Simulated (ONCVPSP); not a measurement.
## An all-electron radial function and its pseudo partner (polonium)

Columns: radius, all-electron u(r) and pseudo u(r) of the 5p shell (level -106.27 eV) of polonium in the configuration [Kr] 4d10 4f14 5s2 5p6 5d10 6s2 6p4; LDA (Perdew-Zunger), scalar-relativistic, ONCV scheme, ONCVPSP 4.0.1.

```
r (bohr)  all-electron  pseudo
   0.075        0.1090  0.0019
   0.150        0.3828  0.0148
   0.225       -0.3009  0.0568
   0.300       -0.6839  0.1464
   0.375       -0.5407  0.2924
   0.450       -0.1133  0.4871
   0.525        0.3631  0.7067
   0.600        0.7608  0.9178
   0.675        1.0344  1.0886
   0.750        1.1872  1.1982
   0.825        1.2407  1.2400
   0.900        1.2218  1.2205
   0.975        1.1550  1.1545
   1.050        1.0600  1.0598
   1.125        0.9518  0.9515
   1.200        0.8403  0.8401
   1.275        0.7322  0.7320
   1.350        0.6313  0.6311
   1.425        0.5397  0.5396
   1.500        0.4582  0.4580
   1.575        0.3868  0.3867
   1.650        0.3249  0.3248
   1.725        0.2719  0.2718
   1.800        0.2267  0.2266
   1.875        0.1885  0.1884
   1.950        0.1563  0.1563
```

Task: How many radial nodes do the two functions have?

Result: The all-electron 5p function has n − l − 1 = 3 (the table is too coarse to show those close to the nucleus); the pseudo-wave has 0, since the states of the same l below it are removed with the core.

Task: At about which radius was the pseudo-wave matched?

Result: 1.20 bohr. The columns agree to 0.0005 from 0.97 bohr on; several derivatives are matched, so the curves merge somewhat inside the radius.

Task: Is the pseudo-wave norm-conserving?

Result: Yes: the ONCV scheme keeps the norm inside the radius equal to the all-electron one, which fixes the energy derivative of the logarithmic derivative at the level.

Time and hardware: the ONCVPSP run behind this took 5.7 s of wall time on one thread (processor not recorded).
